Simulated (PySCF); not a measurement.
Members of one family of related compounds. Theory: TDDFT PBE0/def2-SVPD, vertical, gas phase, core orbitals frozen in the response in PySCF 2.14.0, density-fitted response routines. Geometries: PBE0-D3(BJ)/def2-SVP; one conformer of each isolated species. Triplets are in the Tamm–Dancoff approximation. Relativistic effects are left out although some hold elements past zinc.

Question: Rank by computed lowest singlet excitation energy, lowest first.
A. GeClBr3, `[Cl][Ge]([Br])([Br])[Br]`
B. GeCl(SiH3)3, `[SiH3][Ge]([SiH3])([SiH3])[Cl]`
C. GeCl(vinyl)3, `C=[CH][Ge]([Cl])([CH]=C)[CH]=C`
D. GeCl(NCO)3, `O=C=[N][Ge]([Cl])([N]=C=O)[N]=C=O`
E. GeClF3, `[F][Ge]([F])([F])[Cl]`

Answer: A (4.63 eV), B (5.26 eV), C (5.89 eV), D (6.17 eV), E (6.97 eV).

| SMILES | S1 (eV) | first f ≥ 0.01 (nm) | T1 (eV) | f (S1) | α (au) | LUMO (eV) | S1 mainly |
| --- | --- | --- | --- | --- | --- | --- | --- |
| [Cl][Ge]([Br])([Br])[Br] | 4.63 | 232 | 4.28 | 0.000 | 108.3 | -2.96 | H→L (99%) |
| [SiH3][Ge]([SiH3])([SiH3])[Cl] | 5.26 | 198 | 4.78 | 0.001 | 141.8 | -1.24 | H-1/H→L (99%) |
| C=[CH][Ge]([Cl])([CH]=C)[CH]=C | 5.89 | 200 | 4.19 | 0.000 | 115.3 | -0.72 | H-2/H-1→L/L+1 (≥83%) |
| O=C=[N][Ge]([Cl])([N]=C=O)[N]=C=O | 6.17 | 189 | 5.95 | 0.000 | 101.8 | -1.77 | H→L (94%) |
| [F][Ge]([F])([F])[Cl] | 6.97 | 178 | 6.42 | 0.014 | 40.0 | -2.23 | H-1/H→L (99%) |

H and L stand for HOMO and LUMO. A slash joins orbitals within 0.01 eV of each other, whose weights are summed (≥ marks a lower bound).

- `[Cl][Ge]([Br])([Br])[Br]`: Löwdin shares by element: HOMO bromine 100%; LUMO bromine 64%, germanium 20% (atoms not listed hold the other 16%).
- `[SiH3][Ge]([SiH3])([SiH3])[Cl]`: Löwdin shares by element: HOMO (one of a set within 0.03 eV) silicon 33% or more, chlorine 28%, germanium 24% (atoms not listed hold the other 16%); LUMO germanium 31%, chlorine 23%, silicon 21% or more (atoms not listed hold the other 25%).
- `C=[CH][Ge]([Cl])([CH]=C)[CH]=C`: Löwdin shares by element: HOMO (one of a set within 0.03 eV) carbon 70% or more (atoms not listed hold the other 30%); LUMO (one of a set within 0.03 eV) carbon 73% or more (atoms not listed hold the other 27%).
- `O=C=[N][Ge]([Cl])([N]=C=O)[N]=C=O`: Löwdin shares by element: HOMO nitrogen 51%, oxygen 11% or more (atoms not listed hold the other 38%); LUMO chlorine 27%, nitrogen 18% or more, germanium 17% (atoms not listed hold the other 38%).
- `[F][Ge]([F])([F])[Cl]`: Löwdin shares by element: HOMO (one of a set within 0.03 eV) chlorine 88%, germanium 6%; LUMO germanium 32%, chlorine 30%, fluorine 25% or more.

Timing: 5 timed runs behind this (TDDFT PBE0/def2-SVPD; inputs of 5 to 17 atoms) took 29 s to 20 min of wall time each (median 4.8 min), on one thread of AMD EPYC or Intel Xeon at 2.5 GHz (where recorded). Some hosts were shared with other jobs, which can slow a run.
